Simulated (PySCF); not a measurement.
**Question.** What does the PBE0-D3(BJ)/def2-TZVP structure of `C(#CC#C)[SiH3]` look like in three dimensions?

**Answer.** 
```
atom  x, y, z in Å
C1     3.2626    0.9028   -0.5118
C2     2.1188    0.5644   -0.3368
C3     0.8282    0.1806   -0.1378
C4    -0.3239   -0.1608    0.0379
Si5   -2.0482   -0.6774    0.3085
H6     4.2722    1.2023   -0.6666
H7    -2.6381    0.1434    1.3938
H8    -2.8179   -0.4805   -0.9440
H9    -2.0734   -2.1097    0.6925
```

Orientation and origin are arbitrary. Atoms count from 1 in this order. Si5 (SiH3 silicon) is tetrahedral (angles from 109.2° to 109.8°). The 5 heavy atoms lie on one line within 0.05 Å. The 3 C–C bonds span 1.206 Å (C1≡C2, drawn triple) to 1.361 Å (C2–C3, drawn single), a spread of 0.155 Å.

Bonds between heavy atoms (Å): C1≡C2 1.206, C2–C3 1.361, C3≡C4 1.214, C4–Si5 1.820.

Computed, not measured: PBE0-D3(BJ)/def2-TZVP geometry optimisation, gas phase in PySCF.

Point group: C3v (tolerance 0.08 Å). Not checked by PBE0-D3(BJ)/def2-TZVP frequencies.

Cost: the PBE0-D3(BJ)/def2-TZVP geometry optimisation behind this (9 atoms in its input) took 30 s of wall time on one thread of Intel Xeon Platinum 8488C, with a peak memory of 0.73 GiB. The host was shared with other jobs, which can slow a run.
